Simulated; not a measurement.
Problem. Species: Md62+. Configuration: [Kr] 4d3 (the NIST ground configuration). Method: scalar-relativistic Kohn-Sham, LDA (Slater exchange, VWN5 correlation), spin-polarised, spherical densities, finite nucleus; open shells are filled with parallel spins first (spin-orbit coupling, left out, can overturn this in heavy ions); Fermi nuclear charge, rms radius 5.89 fm (estimated from 0.836 A^(1/3) + 0.57 fm); computed with a radial shooting solver on a logarithmic mesh with Libxc functionals. Some entries of the table are withheld. Estimate them.

orbital  occ.  eigenvalue (eV)  r(max) (bohr)
1s up       1        -149786.6       0.006783
1s down     1        -149786.3       0.006783
2s up       1        -32023.27        0.04156
2s down     1        -32018.15        0.04156
2p up       3        -26365.93        0.03659
2p down     3        -26361.27        0.03659
3s up       1        -10911.34         0.1179
3s down     1        -10907.73         0.1179
3p up       3        -9357.731         0.1227
3p down     3        -9353.785         0.1227
3d up       5        -8236.226            (1)
3d down     5        -8231.274            (2)
4s up       1        -5126.106         0.2508
4s down     1        -5113.578         0.2507
4p up       3        -4558.522         0.2676
4p down     3        -4546.191         0.2675
4d up       3        -4113.007         0.2628
4d down     0        -4100.598         0.2628

Solution. 
(1) 3d up r(max) (bohr): 0.1005
(2) 3d down r(max) (bohr): 0.1005

The run behind this took 0.19 s of wall time on one thread (processor not recorded).
